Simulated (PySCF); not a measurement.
The vertical singlet excitations below were computed for one of the candidates. Level of theory: TDDFT PBE0/def2-SVPD, vertical, gas phase, core orbitals frozen in the response in PySCF 2.14.0, density-fitted response routines. Geometries: GFN2-xTB, one conformer each.

| state | λ (nm) | f |
| --- | --- | --- |
| S1 | 236.7 | 0.036 |
| S2 | 218.7 | 0.061 |
| S3 | 210.8 | 0.044 |
| S4 | 202.7 | 0.0016 |
| S5 | 197.6 | 0.022 |
| S6 | 196.9 | 0.040 |

Orbital energies (eV): HOMO-3 -8.27, HOMO-2 -7.83, HOMO-1 -7.56, HOMO -7.10, LUMO -0.85, LUMO+1 0.32, LUMO+2 0.51.

Problem. Which structure fits?
A. `CC(=O)c1cnsn1`
B. `NCc1cnsc1`
C. `C#C[SiH2]/C=N\C`
D. `N#CCCC(Cl)Cl`
E. `N#C[SiH2]C(=C)C`

Solution. B. Its S1 lies at 5.24 eV; the nearest of the others has S1 at 6.49 eV. S1 is HOMO→LUMO (80%), HOMO-1→LUMO (10%), HOMO-3→LUMO (9%). Löwdin shares by element: HOMO nitrogen 36% or more, carbon 19% or more, sulfur 15% (atoms not listed hold the other 30%); LUMO carbon 36% or more, sulfur 23%, nitrogen 21% or more (atoms not listed hold the other 20%). At the same level the other candidates give, for their lowest levels:
- `C#C[SiH2]/C=N\C`: 314 nm (f 0.000); 222 nm (f 0.023); 216 nm (f 0.061); 203 nm (f 0.004); 196 nm (f 0.002); T1 3.15 eV; HOMO -6.80, LUMO -1.06 eV
- `N#CCCC(Cl)Cl`: 177 nm (f 0.002); 175 nm (f 0.021); 167 nm (f 0.001); 164 nm (f 0.006); 160 nm (f 0.000); T1 6.29 eV; HOMO -9.02, LUMO -0.46 eV
- `CC(=O)c1cnsn1`: 339 nm (f 0.000); 261 nm (f 0.000); 237 nm (f 0.000); 235 nm (f 0.241); 208 nm (f 0.003); T1 3.15 eV; HOMO -7.90, LUMO -2.48 eV
- `C=C(C)[SiH2]C#N`: 191 nm (f 0.029); 184 nm (f 0.065); 183 nm (f 0.006); 176 nm (f 0.245); 174 nm (f 0.003); T1 4.22 eV; HOMO -8.13, LUMO -0.84 eV

Conformer computed: `[NH2:1][CH2:2][c:3]1[cH:4][n:5][s:6][cH:7]1`: N1–C2–C3–C4 -46°, H–N1–C2–C3 179°, H–N1–C2–C3 -62°.
Triplets come from the Tamm–Dancoff approximation.

Cost: 5 timed runs behind this (TDDFT PBE0/def2-SVPD; inputs of 12 to 13 atoms) took 21 to 55 s of wall time each (median 45 s), on one thread of Arm Neoverse V2 or Intel Xeon at 2.7 GHz (where recorded). Some hosts were shared with other jobs.
